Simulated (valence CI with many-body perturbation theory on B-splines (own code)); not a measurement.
## Valence orbitals of Md LXI

Level of theory: valence CI with perturbative core correlation (CI+MBPT): five valence electrons over a frozen Dirac-Fock core [Kr], a basis of 7 s, 7 p, 8 d, 6 f, 4 g, 1 h functions for each j, with the one-electron correlation potential Σ1, the two-electron term Σ2, the three-electron term Σ3, Breit, model QED; selected CI, second order for the rest (own B-spline code, finite nucleus).

No measured spectrum was set against this ion. As an estimate, large intervals hold to a few tenths of a per cent, small ones and those within an open d or f shell to about a per cent. The list stops below the first excitations out of the core. Only levels of the ground parity were solved; by the run's estimate the other parity begins above the list, which can be wrong where configurations are misplaced.

These are the spectroscopic orbitals of the CI (the correlating ones are not listed), shaped by the core and the other valence electrons. h is the expectation value of the core's Dirac-Fock operator, without the valence repulsion; Σ1 is computed up to l = 3 at one energy for each symmetry, that of its lowest orbital but kept below the first core excitation, so for empty shells it is not the orbital's own correlation shift; Breit and QED include the response of the core.

```tsv
Orbital	h (hartree)	Σ1 (cm⁻¹)	Breit (cm⁻¹)	QED (cm⁻¹)	⟨r⟩ (bohr)
5s1/2	-114.11	-13314	21412	15768	0.4427
6s1/2	-74.94	-5381	11329	8540	0.6736
7s1/2	-53.014	-2831	6584	5089	0.9550
5p1/2	-110.76	-13948	32579	2502	0.4422
6p1/2	-73.107	-5803	17655	1384	0.6767
7p1/2	-51.905	-3095	10255	834	0.9618
5p3/2	-102.35	-10658	15553	3013	0.4814
6p3/2	-68.568	-4726	8713	1707	0.7232
7p3/2	-49.173	-2594	6087	1043	1.017
4d3/2	-160.69	-26060	32783	-2097	0.2676
5d3/2	-97.432	-12894	14754	-738	0.4718
6d3/2	-65.857	-5995	8063	-380	0.7235
4d5/2	-157.05	-24171	20744	-395	0.2753
5d5/2	-95.748	-12490	9526	2.1	0.4812
6d5/2	-64.926	-5753	5272	21.4	0.7347
4f5/2	-145.57	-50600	12758	-2350	0.2468
5f5/2	-90.694	-12647	5688	-905	0.4617
4f7/2	-144.43	-41274	5121	-1553	0.2501
5f7/2	-90.146	-11795	2391	-546	0.4653
5g7/2	-86.325		271	-457	0.4253
5g9/2	-86.105		-664	-296	0.4272
```

Among the shells of the start configuration 4d5, Σ1 is largest in size for 4d3/2, where it is 0.074 % of h.

Lowest root of each symmetry, sizes in configuration state functions:

```
   J  Parity  Roots  Reference  Variational  Second order  Change by selected CI (cm⁻¹)  Change by second order (cm⁻¹)
 1/2    even      4         77        20983        181686                        -11968                            -23
 3/2    even      6        141        25544        419483                        -10497                            -56
 5/2    even      8        183        25882        486407                        -10507                            -94
 7/2    even      6        192        24610        456295                        -10263                           -169
 9/2    even      5        181        24443        551592                        -10848                           -206
11/2    even      3        150        25132        401290                        -10380                            -69
13/2    even      1        112        19632        323470                        -10324                            -29
```

The run behind this took 2.7 min (wall time) on one thread of Intel Xeon 6975P-C (Granite Rapids). The host was shared with other jobs.
